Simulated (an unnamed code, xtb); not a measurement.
**Ranking isomers of C3H8BI**

3 gas-phase structures of C3H8BI, found in a search over its isomers (lower ones may exist). Each was relaxed with GFN2-xTB; where two conformers were screened, the lower at r2SCAN-D4/def2-SVP is listed:

A. `CCB(C)I`, a singlet
B. `CC(C)BI`, a singlet
C. `CCCBI`, a singlet

**Question.** Which do you expect lowest at r2SCAN-D4/def2-SVP, and how would the others follow?

**Answer.** Calculated order at r2SCAN-D4/def2-SVP: A (0.000), C (0.574), B (0.653) eV.

Energies above the lowest of each column, in eV; the last columns are at B3LYP-D3(BJ)/def2-SVP geometries (a dash: not run or not comparable):

```
structure  GFN2-xTB  HF/STO-3G  r2SCAN-D4/def2-SVP  B3LYP-D3(BJ)/def2-SVP  CCSD(T)/def2-SVP + ΔMP2/def2-TZVPP
        A     0.129      0.000               0.000                  0.000                               0.000
        C     0.000      0.397               0.574                  0.529                               0.510
        B     0.071      0.484               0.653                  0.601                                   –
```

CCSD(T)/def2-SVP + ΔMP2/def2-TZVPP puts A lowest of those it was run on; GFN2-xTB picks C. Flexible structures stand in one conformer each, not always the lowest. A keeps a small imaginary mode. Frequencies (B3LYP-D3(BJ)/def2-SVP) were run for A, C alone. Atoms past krypton carry core potentials in the def2 sets, without spin–orbit terms. ΔMP2 is the change of the MP2 energy from the smaller to the larger basis.

Programs: unnamed code, xtb 6.7.1.

Wall time of the runs with 13 atoms in the input: unnamed code (15 runs), 0.46 s to 4 min each. They ran on 2 threads of Arm Neoverse V1. The hosts were shared, and the unnamed code was a development build.
